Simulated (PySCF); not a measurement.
Two-component Hartree-Fock for Bk(94+) (berkelium, charge +94)

Start: [He] 2s1; 2s1/2 filled at m_j = +1/2. Calculated with PySCF 2.14 in an uncontracted even-tempered set (16 s from 100 bohr⁻², ratio 2.4; 14 p from 130 bohr⁻², ratio 2.4; 5 d from 410 bohr⁻², ratio 2.6; 4 f from 610 bohr⁻², ratio 2.6): generalised Hartree-Fock with the X2C-1e Hamiltonian and a Gaussian nucleus; one run each with spin-orbit coupling (SO) switched off, then screened by Boettger's factors.

```csv
spinor shell,electrons,"ε, spin-free (eV)","ε, screened SO (eV)",weight of nominal j (screened SO),"rms radius, screened SO (bohr)"
1s1/2,2,-146707.4,-146707.4,1.000,0.0140
2s1/2,1,-37528.3,-37528.3,1.000,0.0548
```

| quantity | spin-free | screened SO |
| --- | --- | --- |
| E (hartree) | -12298.16286 | -12298.16286 |
| M_J | 1/2 | 1/2 |
| ⟨J²⟩ | 0.750 | 0.750 |
| ⟨L²⟩ | 0.000 | 0.000 |
| ⟨S²⟩ | 0.750 | 0.750 |

Each row is a mean over spinors that exchange with the open shell spreads, by up to 131.30 eV (1s1/2).

Breit and QED terms are absent; they matter most for the inner s and p1/2 levels.

Densities and radii are taken from the X2C orbitals without a picture-change correction, which distorts them close to the nucleus.

Without spin-orbit coupling the j labels of p, d and f shells carry no meaning; the spin-free column gives the mean over the occupied spinors of each nl shell.
